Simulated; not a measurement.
Values are calculated unless marked as measured or tabulated.
Dispersion coefficients C6 (hartree bohr^6) between ground-configuration atoms and ions, from the Casimir-Polder integral (3/pi) of alpha_A(iw) alpha_B(iw). Code: a radial shooting solver on a logarithmic mesh with Libxc functionals. Model: scalar-relativistic Kohn-Sham, LDA (Slater exchange, Perdew-Wang correlation), spin-polarised, spherical densities, finite nucleus; open shells are filled with parallel spins first (spin-orbit coupling, left out, can overturn this in heavy ions); Fermi nuclear charge, rms radius of each element as measured or else 0.836 A^(1/3) + 0.57 fm. Response by self-consistent Sternheimer equations with the Hartree and adiabatic LDA kernel, the relativistic mass of each level held fixed and spin-orbit coupling left out. For heavy and open-shell atoms this level of theory can miss by tens of per cent.

C6,Cm,Cm+,Cm2+,Cm3+,Cm4+,Cm5+,Cm6+
Cm,1908,,,,,,
Cm+,1179,750.3,,,,,
Cm2+,340.2,233.0,92.46,,,,
Cm3+,252.9,177.2,74.69,61.11,,,
Cm4+,204.0,144.4,63.02,51.92,44.30,,
Cm5+,170.5,121.5,54.32,44.97,38.49,33.53,
Cm6+,145.9,104.5,47.53,39.49,33.89,29.58,26.13

Static polarisabilities (bohr^3): Cm ([Rn] 5f7 6d1 7s2) 127.2, Cm+ ([Rn] 5f7 7s2) 63.44, Cm2+ ([Rn] 5f8) 13.25, Cm3+ ([Rn] 5f7) 8.450, Cm4+ ([Rn] 5f6) 6.444, Cm5+ ([Rn] 5f5) 5.217, Cm6+ ([Rn] 5f4) 4.371. The combination rule 2 Ca Cb / ((alpha_b/alpha_a) Ca + (alpha_a/alpha_b) Cb) gives 1166 for Cm+-Cm, against 1179 from the integral.

Timing: 7 timed runs behind this took 1.5 to 2 s of wall time each (median 1.6 s), on one thread (processor not recorded).
